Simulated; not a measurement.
Li III, configuration 2s1 (not the ground configuration). All-electron calculation, non-relativistic Kohn-Sham, LDA (Slater exchange, Perdew-Wang correlation), spin-polarised, spherical densities, point nucleus; open shells are filled with parallel spins first. Program: a radial shooting solver on a logarithmic mesh with Libxc functionals.

Normalised radial functions P(r) = r R(r), r in bohr:

```
   r/bohr * 1s up, o 2s up, + 2p up (the largest magnitude, 1.29, reaches the edge; | marks zero, & curves that meet)
  0.01679                             +o  *
  0.02239                             + o  *
  0.02963                             + o   *
  0.03951                             +  o    *
  0.05228                             +  o      *
  0.06973                             +   o        *
    0.093                             +    o          *
   0.1231                             |+    o            *
   0.1641                             |+     o               *
   0.2189                             | +     o                *
   0.2896                             |  +    o                  *
   0.3863                             |    + o                   *
   0.5111                             |   o  +                *
   0.6817                            o|         +        *
   0.9093                      o      |           *+
    1.203                 o           |      *       +
    1.605             o               |  *            +
     2.14              o              |*           +
    2.832                   o         *       +
    3.777                        o    *   +
    4.997                            o*+
    6.665                             &
```

1s up (empty): eigenvalue -118.28 eV, 0 radial nodes, <r> = 0.487 bohr, 90 % of the charge inside 0.868 bohr. 2s up: eigenvalue -26.405 eV, 1 radial node at r = 0.656 bohr, <r> = 1.99 bohr, 90 % of the charge inside 3.02 bohr. 2p up (empty): eigenvalue -25.322 eV, 0 radial nodes, <r> = 1.73 bohr, 90 % of the charge inside 2.75 bohr.

Timing: the run behind this took 0.03 s on one thread (processor not recorded).
